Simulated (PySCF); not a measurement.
Screening by computed properties: pick the candidate that meets the target.

Species are written as SMILES; each is one conformer at its optimised geometry, gas phase, non-relativistic unless stated. Electronic properties by PySCF.

Dipoles, sizes and rotational constants follow the conformer. The torsions of the flexible species, by atom-mapped SMILES:
- `[NH2:1][c:2]1[cH:3][s:4][cH:5][c:6]1[SiH2:7][SH:8]`: C5–C6–Si7–S8 128°, H–N1–C2–C3 -153°, H–N1–C2–C3 -19°, H–S8–Si7–C6 -53°
- `[F:1][CH:2]([F:3])[C:4]1([F:5])[CH2:6][CH2:7][CH2:8]1`: F1–C2–C4–F5 -77°
- `[CH2:1]=[CH:2][CH2:3][CH2:4][C:5]([F:6])([F:7])[F:8]`: C1–C2–C3–C4 -119°, C2–C3–C4–C5 180°, C3–C4–C5–F6 61°

Problem. Wanted: electronic spatial extent ⟨r²⟩ about the centre of nuclear charge between 1270 bohr² and 1600 bohr² (PBE0/def2-SVPD) and static isotropic polarisability above 60 au (PBE0/def2-SVPD), at GFN2-xTB geometries. Which candidate meets both?
A. `C=CCCC(F)(F)F`
B. `FC(F)C1(F)CCC1`
C. `Cc1cscc(F)c1=O`
D. `NC1=CSC=C1[SiH2]S`

Solution. C. Computed values:
| species | electronic spatial extent ⟨r²⟩ about the centre of nuclear charge | static isotropic polarisability |
| --- | --- | --- |
| FC(F)C1(F)CCC1 | 856 bohr² | 58.9 au |
| C=CCCC(F)(F)F | 1238 bohr² | 63.9 au |
| Cc1cscc(F)c1=O | 1304 bohr² | 93.8 au |
| NC1=CSC=C1[SiH2]S | 1809 bohr² | 121.0 au |

Problem. Wanted: HOMO–LUMO gap between 7 eV and 9 eV (PBE0/def2-SVPD) and HOMO energy below -7.1 eV (PBE0/def2-SVPD), at GFN2-xTB geometries. Which candidate meets both?
A. `C=CCCC(F)(F)F`
B. `S[SiH2]c1cscc1N`
C. `Cc1cscc(F)c1=O`
D. `C#CC1=CC[C@@H](F)[S@@]1=O`
E. `FC(F)C1(F)CCC1`

Solution. A. Computed values:
```csv
species,HOMO–LUMO gap,HOMO energy
Cc1cscc(F)c1=O,5.12 eV,-7.03 eV
S[SiH2]c1cscc1N,5.29 eV,-5.98 eV
C#CC1=CC[C@@H](F)[S@@]1=O,5.48 eV,-7.18 eV
C=CCCC(F)(F)F,7.90 eV,-7.89 eV
FC(F)C1(F)CCC1,9.65 eV,-8.95 eV
```

Problem. Wanted: lowest singlet excitation below 4 eV (TDDFT PBE0/def2-SVPD) and dipole moment above 3 D (PBE0/def2-SVPD), at GFN2-xTB geometries. Which candidate meets both?
A. `S[SiH2]c1cscc1N`
B. `C#CC1=CC[C@@H](F)[S@@]1=O`
C. `C=CCCC(F)(F)F`
D. `FC(F)C1(F)CCC1`
E. `Cc1cscc(F)c1=O`

Solution. E. Computed values:
```
                  species  lowest singlet excitation  dipole moment
           Cc1cscc(F)c1=O                    3.86 eV         4.65 D
C#CC1=CC[C@@H](F)[S@@]1=O                    4.15 eV         3.38 D
          S[SiH2]c1cscc1N                    4.44 eV         0.77 D
            C=CCCC(F)(F)F                    7.43 eV         2.36 D
           FC(F)C1(F)CCC1                    8.44 eV         1.87 D
```

Cost: 5 timed runs behind this (TDDFT PBE0/def2-SVPD; inputs of 14 to 15 atoms) needed 34 to 98 s of wall time each (median 85 s), on one thread of various Arm Neoverse and Intel Xeon processors (where recorded). Some hosts were shared with other jobs.
